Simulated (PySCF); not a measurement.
**Nuclear repulsion and electron count by hand**

System: CH2O, triplet, geometry from GFN2-xTB (a higher spin typed on purpose: for a closed-shell molecule this is an excited state). Level: MP2/6-311G** (PySCF). Sums are taken with unrounded values, so a last digit can differ.

Coordinates (Å):

```
atom         x         y         z
----  --------  --------  --------
C1    -0.53139   0.09875   0.20378
O2     0.67583  -0.13093  -0.13338
H3    -1.28481  -0.64171  -0.11474
H4    -0.93344   1.09669  -0.04090
```

Work out the nuclear repulsion energy and the numbers of alpha and beta electrons.

In atomic units each pair adds Z_i Z_j / r_ij, with r in bohr (1 bohr = 0.529177 Å).
| pair | r (Å) | r (bohr) | Z_i Z_j | term (Eh) |
|---|---|---|---|---|
| C1-O2 | 1.2743 | 2.4080 | 48 | 19.9332 |
| C1-H3 | 1.1034 | 2.0850 | 6 | 2.8777 |
| C1-H4 | 1.1034 | 2.0850 | 6 | 2.8777 |
| O2-H3 | 2.0262 | 3.8289 | 8 | 2.0894 |
| O2-H4 | 2.0262 | 3.8289 | 8 | 2.0894 |
| H3-H4 | 1.7751 | 3.3544 | 1 | 0.2981 |
The sum is 30.1653 Eh; PySCF gives 30.1653 Eh. The atomic numbers add up to 16, so at charge +0 there are 16 electrons; multiplicity 3 means 2 unpaired, so 9 alpha and 7 beta.
